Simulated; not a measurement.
The gradient vanishes at this geometry of CH5NSi.

```xyz
8

N     -0.4708    -0.4582    -0.5802
C     -1.4853     0.2407    -0.2767
Si     1.1292    -0.2603     0.1392
H     -1.4994     1.0600     0.4739
H     -2.4527     0.0511    -0.7764
H      2.0427    -1.2635    -0.4765
H      1.0756    -0.4863     1.6199
H      1.6607     1.1163    -0.1232
```
Charge 0, spin multiplicity 1.

Q: Is this stationary point a minimum or a saddle point for PBE/def2-TZVP, restricted? Give the evidence from the Hessian.

A: First-order saddle, 190i cm⁻¹. Modes (cm⁻¹): 190i, 230, 431, 673, 692, 708 (the lowest ones). The lowest imaginary mode moves mainly H4, H6, H8, H7. Stepping along it and relaxing lowers the energy by 8.20 kJ/mol: the bonds are kept (that point against this one: another conformation, C–N–Si–H torsions 0/121° against 60/180°), and the point group is then Cs (minimum). Another start of this set ends 66.0 kJ/mol lower than the final point (bonds 3 C–H, 1 C–Si, 2 H–N, 1 N–Si; Cs).
